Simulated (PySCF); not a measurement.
Unrelated species, one level of theory. The calculation used TDDFT B3LYP/def2-SVPD, vertical, gas phase, core orbitals frozen in the response in PySCF. Geometries: PBE0-D3(BJ)/def2-SVP; one conformer of each isolated species. Triplets are in the Tamm–Dancoff approximation. 'Strongest' means the level of largest summed f among the lowest 10 singlets; it needn't be the same kind of state in each.

Question: Rank by computed lowest singlet excitation energy, lowest first.
A. `CC[C@H](C)S[SiH2]C`
B. `[SiH3][O][AlH2-][N+](C)(C)C`
C. `[SiH3]N([SiH3])[C@@H]1CC[CH2][AlH]1`
D. `CC(C)CCS[SiH3]`

Answer: C (4.04 eV), A (5.25 eV), D (5.41 eV), B (6.23 eV).

```tsv
SMILES	S1 (eV)	f (S1)	HOMO (eV)	strongest (eV)	α (au)	S1 mainly
[SiH3]N([SiH3])[C@@H]1CC[CH2][AlH]1	4.04	0.002	-6.12	6.03	135.2	H→L (99%)
CC[C@H](C)S[SiH2]C	5.25	0.002	-6.47	7.47	113.5	H→L (96%)
CC(C)CCS[SiH3]	5.41	0.009	-6.65	7.51	113.7	H→L (94%)
C[N+](C)(C)[AlH2-][O][SiH3]	6.23	0.015	-7.04	7.35	105.3	H→L (89%)
```

H and L stand for HOMO and LUMO.

- `[SiH3]N([SiH3])[C@@H]1CC[CH2][AlH]1`: Löwdin shares by element: HOMO carbon 32% or more, nitrogen 26%, aluminium 12% (atoms not listed hold the other 30%); LUMO aluminium 28%, silicon 20% or more, hydrogen 18% or more (atoms not listed hold the other 34%).
- `CC[C@H](C)S[SiH2]C`: Löwdin shares by element: HOMO sulfur 68%, carbon 11% or more, silicon 10%; LUMO sulfur 27%, silicon 23%, carbon 18% or more (atoms not listed hold the other 33%).
- `CC(C)CCS[SiH3]`: Löwdin shares by element: HOMO sulfur 69%, silicon 10%, carbon 9% or more; LUMO sulfur 33%, silicon 25%, hydrogen 18% or more (atoms not listed hold the other 24%).
- `C[N+](C)(C)[AlH2-][O][SiH3]`: Löwdin shares by element: HOMO hydrogen 44% or more, aluminium 27%, oxygen 18%; LUMO carbon 27%, aluminium 16% (atoms not listed hold the other 57%).

Time and hardware: 4 timed runs behind this (TDDFT B3LYP/def2-SVPD; inputs of 21 to 22 atoms) took 4.2 to 8.4 min of wall time each, on one thread of various Arm Neoverse and Intel Xeon processors. The hosts were shared, so the times are rough.
